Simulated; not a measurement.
The numbers below are computed, except where a source is named.
Species: Pa8+. Configuration: [Xe] 4f14 5d9 6s2 6p4 (not the ground configuration).

Level of theory: scalar-relativistic Kohn-Sham, PBE, spin-polarised, spherical densities, finite nucleus; open shells are filled with parallel spins first (spin-orbit coupling, left out, can overturn this in heavy ions); Fermi nuclear charge, rms radius 5.6995 fm (a radial shooting solver on a logarithmic mesh with Libxc functionals).

Energy parts (eV):
total: -739427.71
kinetic: 864747.64
electron-nucleus: -1858182.37
Hartree: 266478.17
exchange-correlation: -12471.15

Orbitals (lengths in bohr, moments of r in powers of bohr; <r^-3> diverges for s and p1/2):
orbital  occ.  eigenvalue (eV)      <r^2>       <r^4>  <r^-3>
1s up       1        -113003.0  0.0002701   2.077e-07       -
1s down     1        -113002.9  0.0002701   2.077e-07       -
2s up       1        -21136.66   0.004041  0.00002860       -
2s down     1        -21136.39   0.004041  0.00002860       -
2p up       3        -17656.60   0.003591  0.00002573   45340
2p down     3        -17656.33   0.003591  0.00002573   45340
3s up       1        -5402.182    0.02587    0.001010       -
3s down     1        -5402.022    0.02587    0.001009       -
3p up       3        -4432.716    0.02762    0.001194   10950
3p down     3        -4432.538    0.02762    0.001194   10950
3d up       5        -3574.478    0.02298   0.0009206    1229
3d down     5        -3574.244    0.02298   0.0009205    1229
4s up       1        -1450.857     0.1198     0.02053       -
4s down     1        -1450.551     0.1198     0.02052       -
4p up       3        -1133.671     0.1394     0.02834    2863
4p down     3        -1133.374     0.1394     0.02833    2863
4d up       5        -808.6983     0.1524     0.03578   292.3
4d down     5        -808.3586     0.1523     0.03574   292.4
4f up       7        -462.5752     0.1532     0.04205   64.93
4f down     7        -462.2072     0.1531     0.04193   64.96
5s up       1        -405.5063     0.5140      0.3689       -
5s down     1        -404.2928     0.5135      0.3680       -
5p up       3        -307.0389     0.6470      0.5934   680.8
5p down     3        -305.7088     0.6459      0.5908   682.1
5d up       5        -200.9934     0.8792       1.141   58.10
5d down     4        -199.5012     0.8752       1.129   58.35
6s up       1        -142.1844      2.129       6.187       -
6s down     1        -139.8406      2.125       6.189       -
6p up       3        -113.1081      2.800       10.73   161.3
6p down     1        -110.6876      2.820       10.93   160.9

The highest occupied level is 6p down at -110.69 eV. Summed over all electrons, <r^2> = 33.50 bohr^2, which gives a Langevin (diamagnetic) susceptibility term of -26.5 x 10^-6 cm^3/mol. The spin density at the nucleus is -29.73 e/bohr^3 (1s -4.36, 2s -2.76, 3s 1.77, 4s 4.84, 5s -12.76, 6s -16.45). The electron density at the nucleus is 6.298e+06 e/bohr^3 (large components only).

Run time: the calculation behind this took 0.28 s of wall time on one thread (processor not recorded).
